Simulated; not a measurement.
Isoelectronic series with 20 electrons, each ion in its NIST ground configuration. Method: scalar-relativistic Kohn-Sham, PBE, spin-polarised, spherical densities, finite nucleus; open shells are filled with parallel spins first (spin-orbit coupling, left out, can overturn this in heavy ions); Fermi nuclear charge, rms radius of each element as measured or else 0.836 A^(1/3) + 0.57 fm; computed with a radial shooting solver on a logarithmic mesh with Libxc functionals. Total energies (hartree) and orbital eigenvalues (eV) (* marks an orbital that is empty in some or all of the ions):

Ca: configuration [Ar] 4s2; E (hartree) -680.32405; 4s* -3.7664; 3p -28.0081; 3s -47.0917
Mn5+: configuration [Ar] 3d2; E (hartree) -1151.77506; 4s* -56.0441; 3p -134.2813; 3s -166.5090
Zn10+: configuration [Ar] 3d2; E (hartree) -1756.50048; 4s* -158.2618; 3p -330.9837; 3s -378.7215
Br15+: configuration [Ar] 3d2; E (hartree) -2495.94101; 4s* -305.6320; 3p -606.2886; 3s -671.6503
Zr20+: configuration [Ar] 3d2; E (hartree) -3372.71753; 4s* -498.1021; 3p -959.9475; 3s -1045.918
Rh25+: configuration [Ar] 3d2; E (hartree) -4390.10892; 4s* -736.2879; 3p -1392.535; 3s -1503.281
Sn30+: configuration [Ar] 3d2; E (hartree) -5552.07892; 4s* -1021.164; 3p -1904.994; 3s -2046.183
Cs35+: configuration [Ar] 3d2; E (hartree) -6863.3337; 4s* -1353.998; 3p -2498.527; 3s -2677.701
Nd40+: configuration [Ar] 3d2; E (hartree) -8329.4390; 4s* -1736.362; 3p -3174.561; 3s -3401.599
Tb45+: configuration [Ar] 3d2; E (hartree) -9956.9300; 4s* -2170.152; 3p -3934.747; 3s -4222.414
Yb50+: configuration [Ar] 3d2; E (hartree) -11753.4713; 4s* -2657.642; 3p -4780.953; 3s -5145.596
Re55+: configuration [Ar] 3d2; E (hartree) -13728.3314; 4s* -3201.589; 3p -5715.277; 3s -6177.795
Hg60+: configuration [Ar] 3d2; E (hartree) -15892.2626; 4s* -3805.271; 3p -6740.059; 3s -7326.957
At65+: configuration [Ar] 3d2; E (hartree) -18258.3118; 4s* -4472.675; 3p -7857.892; 3s -8602.836
Th70+: configuration [Ar] 3d2; E (hartree) -20841.5397; 4s* -5208.525; 3p -9071.653; 3s -10017.09
Am75+: configuration [Ar] 3d2; E (hartree) -23661.6954; 4s* -6018.864; 3p -10384.49; 3s -11584.80

Cost: 16 timed runs behind this took 0.11 to 0.15 s of wall time each (median 0.11 s), on one thread (processor not recorded).
